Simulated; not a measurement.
Reactions of `[CH3][Ga]([NH2])[NH2]`.

Isolated molecules relaxed with PBE0-D4/def2-TZVP; ΔE leaves out vibrations. CCSD(T)/CBS adds triple-zeta CCSD(T) − MP2 to the extrapolated MP2 energy (def2 sets, frozen cores). This one scheme is used for every species, atoms too. Functionals use def2-TZVPP. Open shells (•) are unrestricted, without spin–orbit coupling. Spin–orbit coupling would lower the free atoms: a little for C; clearly for Ga. def2 core potentials past Kr. Bonds to Ga, Ge, Se, Sn are less sure, by a few kJ/mol each and by 10 to 20 or more in all where they break to atoms, as the def2 sets lack core-valence functions. Scalar relativity is left out up to krypton. One conformer a species, not always the lowest.

| reaction | B2PLYP (kJ/mol) | CCSD(T)/CBS(def2) (kJ/mol) |
| --- | --- | --- |
| `[CH3][Ga]([NH2])[NH2]` + H₂S → `[CH3][Ga]([NH2])[SH]` + NH₃ | -59 | -57 |
| `[CH3][Ga]([NH2])[NH2]` + `[CH3][SnH]([NH2])[OH]` → `[NH2][Ga]([NH2])[NH2]` + `[CH3][SnH]([CH3])[OH]` | -16 | -18 |
| `[CH3][Ga]([NH2])[NH2]` + `CO[Si]Cl` → `C[O][Ga]([NH2])[NH2]` + `C[Si]Cl` | 107 | 106 |
| `[CH3][Ga]([NH2])[NH2]` + CH₄ → `[CH3][Ga]([CH3])[NH2]` + NH₃ | 53 | 51 |
| `[CH3][Ga]([NH2])[NH2]` → C• + Ga• + 7 H• + 2 N• | 3691 | 3746 |
| `[CH3][Ga]([NH2])[NH2]` + `[CH3][GeH2][SeH]` → `[CH3][GeH2][Se]C` + `[NH2][GaH][NH2]` | 41 | 43 |
| `[CH3][Ga]([NH2])[NH2]` + `N[SiH](F)C[SiH3]` → `[CH3][GaH][NH2]` + `N[SiH2]C[SiH](N)F` | -20 | -17 |
| `[CH3][Ga]([NH2])[NH2]` + `CC(N)CN` → `[CH3][Ga]([CH3])[NH2]` + `NCC(N)N` | 60 | 63 |
| `[CH3][Ga]([NH2])[NH2]` + `FC[SiH2][SnH3]` → `[CH3][Ga]([NH2])[CH2]F` + `N[SiH2][SnH3]` | 4 | 8 |

Largest T1 diagnostic: 0.014, for `CO[Si]Cl`.

Wall-clock times of runs on species here (3 to 15 atoms): PBE0-D4/def2-TZVPP single point (23 runs), 0.25 to 12 s each on 2 to 4 threads, plus one NVIDIA H100 GPU for one of the runs; PBE0-D4/def2-TZVP vibrational analysis (17 runs), 1.7 s to 8.5 min each on 2 to 4 threads, plus one NVIDIA H100 GPU for one of the runs. They ran on various AMD EPYC, Arm Neoverse and Intel Xeon processors (where recorded). Some hosts and some GPUs were shared with other jobs. The program was a development build.
